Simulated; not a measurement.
Results at the PBE0-D4/def2-TZVP geometry: LUMO energy (B3LYP/def2-TZVPP) -2.47 eV; LUMO energy (PBE/def2-TZVPP) -3.28 eV; HOMO energy (PBE0/def2-TZVPP) -7.92 eV.

(1) Which molecule gave them?
A. `O=CC1([SiH3])O[SiH2]1`
B. `C[SiH2]CB(F)F`
C. `NC1=C(F)S1`
D. `B[C](=C)[SnH3]`

## Answers

(1) D. The others give `NC1=C(F)S1`: -1.81, -2.46, -6.18; `O=CC1([SiH3])O[SiH2]1`: -1.72, -2.43, -7.50; `C[SiH2]CB(F)F`: -0.15, -0.87, -9.16.

B3LYP here is the variant with VWN-RPA as its local correlation; programs differ in this.

Wall-clock time of a run on species here: PBE0-D4/def2-TZVP vibrational analysis, 2 min. It ran on 2 threads of Arm Neoverse V1. Shared host; development build.
